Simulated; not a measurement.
`C[Si]C(C)C` → `[CH2]` (triplet) + `CC(C)[SiH]` at 700 K and 1 bar (formal loss of a carbene).

Calculated with an electronic-structure code (gas phase, PBE0-D4/def2-TZVP geometries, no zero-point term in ΔE). CBS: MP2 limit from def2 TZ/QZ plus the TZ coupled-cluster correction, frozen cores. This one scheme is used for every species. Triplets are unrestricted, without spin–orbit coupling. One conformer a species, not always the lowest.

```json
{"species": "`C[Si]C(C)C`", "CCSD(T)/CBS energy (Eh)": "-447.26089", "H − E (kJ/mol)": "431.5", "S (J/(mol·K))": "505.6"}
{"species": "`[CH2]` (triplet)", "CCSD(T)/CBS energy (Eh)": "-39.09499", "H − E (kJ/mol)": "70.4", "S (J/(mol·K))": "226.8"}
{"species": "`CC(C)[SiH]`", "CCSD(T)/CBS energy (Eh)": "-407.98328", "H − E (kJ/mol)": "334.9", "S (J/(mol·K))": "420.0"}
```

H − E and S are ideal-gas, rigid-rotor, harmonic terms from PBE0-D4/def2-TZVP, for one conformer and one mirror image of each species, with the whole ground term of open shells counted as degenerate. 1 Eh = 2625.50 kJ/mol, R = 8.31446 J/(mol·K).

Task: By hand: ΔE, ΔH, ΔS and ΔG.

Result: ΔE = (-39.09499) + (-407.98328) − (-447.26089) = 0.18262 Eh = 479.5 kJ/mol. Δ(H − E) = 70.4 + 334.9 − 431.5 = -26.2, so ΔH = 453.3 kJ/mol. ΔS = 226.8 + 420.0 − 505.6 = 141.2 J/(mol·K). ΔG = 453.3 − 700 × (141.2)/1000 = 354.5 kJ/mol.

Task: By hand: the equilibrium constant, and the temperature at which ΔG would vanish if ΔH and ΔS stayed fixed.

Result: log₁₀ K = −ΔG/(RT ln 10) = -26.5. ΔG = 0 at ΔH/ΔS = 3210 K, far beyond where these terms or the molecules hold.

The number of gas molecules changes by +1, which sets the sign of ΔS. A doubt of 5 kJ/mol in ΔE shifts log₁₀ K by 0.4 here. Other conformers and mirror images would add mixing entropy, several J/(mol·K) or more a flexible species. A triplet takes part, so the spin changes. These are equilibria of isolated gas molecules and say nothing of rates. Largest T1 diagnostic: 0.012 (customary marks: 0.02 for closed shells, 0.045 for open ones).

Wall-clock times of runs on species here (3 to 15 atoms): PBE0-D4/def2-TZVP relaxation (3 runs), 2.4 to 41 s each; PBE0-D4/def2-TZVP vibrational analysis (3 runs), 1.9 s to 4.3 min each. They ran on 2 to 4 threads of AMD EPYC 7R13 or Arm Neoverse V1 (where recorded). Some hosts were shared, and the program was a development build.
